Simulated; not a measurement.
```yaml
crystal:
  periodic: [true, true, true]
  atoms:
    - {symbol: O, position_ang: [-1.432443, 0.932909, 0.064459]}
    - {symbol: Si, position_ang: [0.192594, 0.770679, 0.110349]}
    - {symbol: C, position_ang: [0.590404, -1.056550, -0.130957]}
    - {symbol: S, position_ang: [-0.602878, -2.124364, -0.330948]}
    - {symbol: H, position_ang: [-1.880093, 0.086160, -0.073023]}
    - {symbol: H, position_ang: [0.749661, 1.204105, 1.417973]}
    - {symbol: H, position_ang: [0.850806, 1.542755, -0.975316]}
    - {symbol: H, position_ang: [1.624049, -1.412793, -0.138234]}
basis:
  gaussian: {orbitals: "6-31G*"}
hamiltonian: {xc: {name: B2PLYP}}
output: {forces: true}
```

```sh
$ dft run in.yaml --threads 2 --pin off --events-out ev --progress --plain --max-ram 4352MiB
```

How does the program answer? (Best estimate.)

The calculation gave: The input was rejected before any iteration.
```
Error: YAML parse error: error: line 2 column 3: crystal: missing field `lattice` (a structure is typed as `lattice` and `atoms`, a molecule's as `atoms` in Å alone, or read from a run's directory, `checkpoint`)
 --> <input>:2:3
1 | crystal:
2 |   periodic: [true, true, true]
3 |   atoms:
4 |     - {symbol: O, position_ang: [-1.432443, 0.932909, 0.064459]}
```
